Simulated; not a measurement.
U III, configuration [Rn] 5f3 6d1 (not the ground configuration). All-electron calculation, scalar-relativistic Kohn-Sham, PBE, spin-polarised, spherical densities, point nucleus; open shells are filled with parallel spins first (spin-orbit coupling, left out, can overturn this in heavy ions). Program: a radial shooting solver on a logarithmic mesh with Libxc functionals.

Unscreened Slater integrals over Kohn-Sham orbitals (hartree). They are taken over the spin-up orbitals.

F0(6d,6d): 0.33212
F2(6d,6d): 0.17735
F4(6d,6d): 0.11846
F0(6d,5f): 0.40182
F2(6d,5f): 0.14418
F4(6d,5f): 0.080061
G1(6d,5f): 0.096848
G3(6d,5f): 0.070270
G5(6d,5f): 0.052315
F0(6d,6p): 0.38707
F2(6d,6p): 0.18286
G1(6d,6p): 0.19589
G3(6d,6p): 0.12329
F0(6d,6s): 0.40342
G2(6d,6s): 0.094362
F0(5f,5f): 0.63307
F2(5f,5f): 0.30956
F4(5f,5f): 0.19972
F6(5f,5f): 0.14568
F0(5f,6p): 0.54383
F2(5f,6p): 0.25310
G2(5f,6p): 0.18494
G4(5f,6p): 0.13368
F0(5f,6s): 0.61705
G3(5f,6s): 0.20764
F0(6p,6p): 0.49910
F2(6p,6p): 0.27340
F0(6p,6s): 0.54439
G1(6p,6s): 0.33962
F0(6s,6s): 0.61152

Derived for the open shells (J is the average intra-shell exchange parameter used in DFT+U). 5f: F4/F2 = 0.645, F6/F2 = 0.471, J = (286 F2 + 195 F4 + 250 F6)/6435 = 0.02547 hartree. 6d: Racah B = F2/49 - 5 F4/441 = 0.002276 hartree, C = 35 F4/441 = 0.009401 hartree, C/B = 4.13, F4/F2 = 0.668, J = (F2 + F4)/14 = 0.02113 hartree.

Timing: the run behind this needed 0.4 s on one thread (processor not recorded).
